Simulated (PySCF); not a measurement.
A series of derivatives of Hydrogen selenide

Parent skeleton `[SeH2:1]`; one hydrogen on atom 1 is replaced by X. Hydrogens on one atom are averaged.

Computational details: shielding tensors at PBE0/pcSseg-1 (GIAO), PBE0-D3(BJ)/def2-SVP structure, in PySCF 2.14 (relativity neglected, averaged over atoms made equivalent by symmetry, fast rotation or ring inversion, no solvent model, single conformer).

Referencing at the same level of theory: 77Se against Me2Se; 1H vs TMS.

Parent (X = H): Se1 -328.1, H(Se1) 1.15 ppm. Effects are Δδ = δ(X) − δ(H), positive for deshielding.

Question: Order these by the shift of H(Se1), most shielded first.
A. X = CH2CF3
B. X = iPr
C. X = cPr

Answer: B (+0.57 ppm), A (+1.21 ppm), C (+1.47 ppm).

Question: Order these by the shift of Se1, most shielded first.
A. X = CH2CF3
B. X = allyl
C. X = cPr
D. X = iPr
E. X = nPr

Answer: A (+243.5 ppm), E (+325.7 ppm), B (+382.6 ppm), C (+405.0 ppm), D (+492.8 ppm).

Cost: 6 timed runs behind this (PBE0/pcSseg-1 NMR shielding; inputs of 3 to 12 atoms) took 1.9 to 12 s of wall time each (median 10 s), on one thread of Arm Neoverse V1 (where recorded). Some hosts were shared, so the times are rough.
